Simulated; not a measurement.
Problem. The mean radii <r> (bohr) of the occupied orbitals of an atom or ion are listed with their occupations. Method: scalar-relativistic Kohn-Sham, SCAN, spin-polarised, spherical densities, finite nucleus; meta-GGA in the generalised Kohn-Sham scheme; Fermi nuclear charge, rms radius of each element as measured or else 0.836 A^(1/3) + 0.57 fm; computed with a radial shooting solver on a logarithmic mesh with Libxc functionals.

orbital  occ.      <r>
1s down     1  0.01161
1s up       1  0.01161
2s up       1  0.04867
2s down     1  0.04867
2p up       3  0.04691
2p down     3  0.04691
3s up       1   0.1260
3s down     1   0.1260
3p up       3   0.1328
3p down     3   0.1328
3d up       5   0.1217
3d down     5   0.1217
4s up       1   0.2701
4s down     1   0.2701
4p up       3   0.2956
4p down     3   0.2956
4d up       5   0.3055
4d down     5   0.3055
4f up       7   0.2946
4f down     7   0.2946
5s up       1   0.5464
5s down     1   0.5458
5p up       3   0.6198
5p down     3   0.6194
5d up       5   0.7111
5d down     5   0.7114
6s up       1    1.185
6s down     1    1.186
6p up       3    1.467
6p down     3    1.470
5f up       7   0.9699
5f down     5   0.9765

Name the element and its charge. Open shells, if any, are filled with parallel spins first.

Solution. Z = 102, nobelium, charge +4: No4+ in [Rn] 5f12. The 1s radius gives Z: for a bare nucleus <r> = (2 gamma + 1)/(2Z) with gamma = sqrt(1 - (Z/c)^2), 0.01145 bohr for Z = 102, and screening makes it slightly larger (0.01161 here). The occupations add up to 98, and the charge is Z minus that.

Time and hardware: the run behind this took 0.32 s (wall time) on one thread (processor not recorded).
